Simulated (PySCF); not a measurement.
C5H6O2, SMILES C#C[C@H]1O[C@@H](C)O1.

Geometry optimised at ωB97X-D3(BJ)/def2-SVP. The structure was generated by enumeration; whether it is a known compound was not checked.

Vertical ionisation energy (IE) and electron affinity (EA) in eV. Rows of orbital energies are one-electron estimates. Where ΔSCF, EOM or ADC give a negative EA the extra electron is unbound and the value depends on the basis.

```tsv
level	IE	EA
−ε(HOMO), −ε(LUMO), r2SCAN/def2-TZVP (PySCF)	6.37	0.97
−ε(HOMO), −ε(LUMO), PBE/def2-TZVP (PySCF)	6.05	1.24
```
